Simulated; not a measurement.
Reactions of `C[CH](C)[Ge][OH]`.

Isolated molecules relaxed with PBE0-D4/def2-TZVP; ΔE leaves out vibrations. CCSD(T)/CBS adds triple-zeta CCSD(T) − MP2 to the extrapolated MP2 energy (def2 sets, frozen cores). This one scheme is used for every species. Double bonds are as drawn, so ΔE can hold a change between cis and trans. Functionals use def2-TZVPP. Triplets are unrestricted, without spin–orbit coupling. For Ge outer-core shells are correlated without core-valence functions, which leaves a few kJ/mol of doubt a bond. Scalar relativity is left out up to krypton. Each species was taken in one conformer, which may not be the lowest.

```csv
reaction,CCSD(T)/CBS(def2) (kcal/mol)
`C[CH](C)[Ge][OH]` → `[OH][GeH]` + `C=CC`,30.4
`C[CH](C)[Ge][OH]` + `CN/C=C/C=O` → `CN/C=C/C(=O)C(C)C` + `[OH][GeH]`,2.1
`C[CH](C)[Ge][OH]` + NH₃ → `C[CH](C)[Ge][NH2]` + H₂O,?
`C[CH](C)[Ge][OH]` + `O[SiH3]` → `[OH][Ge][O][SiH3]` + `CCC`,?
`C[CH](C)[Ge][OH]` + H–F → `C[CH](C)[Ge][F]` + H₂O,-6.3
`C[CH](C)[Ge][OH]` + H₂O → `[OH][Ge][OH]` + `CCC`,-26.9
`C[CH](C)[Ge][OH]` → `[CH2]` (triplet) + `C[CH2][Ge][OH]`,?
`C[CH](C)[Ge][OH]` + `[OH][GeH]([F])[SH]` → `C[O][GeH]([F])[SH]` + `C[CH2][Ge][OH]`,12.7
`C[CH](C)[Ge][OH]` + H–F → `[OH][Ge][F]` + `CCC`,-36.5
```

**Question.** Fill in the missing values. (An estimate is asked.)

**Answer.** Computed: `C[CH](C)[Ge][OH]` + NH₃ → `C[CH](C)[Ge][NH2]` + H₂O: +2.1 kcal/mol; `C[CH](C)[Ge][OH]` + `O[SiH3]` → `[OH][Ge][O][SiH3]` + `CCC`: -33.0 kcal/mol; `C[CH](C)[Ge][OH]` → `[CH2]` (triplet) + `C[CH2][Ge][OH]`: +103.5 kcal/mol.

Largest T1 diagnostic: 0.016, for `[OH][GeH]`.

Wall-clock times of runs on species here (2 to 22 atoms): PBE0-D4/def2-TZVPP single point (19 runs), 0.15 to 7 s each on 2 to 8 threads, plus one NVIDIA H100 GPU for one of the runs; PBE0-D4/def2-TZVP vibrational analysis (17 runs), 0.8 s to 4.4 min each on 2 to 8 threads. They ran on various AMD EPYC, Arm Neoverse and Intel Xeon processors (where recorded). Some hosts and some GPUs were shared, and the program was a development build.
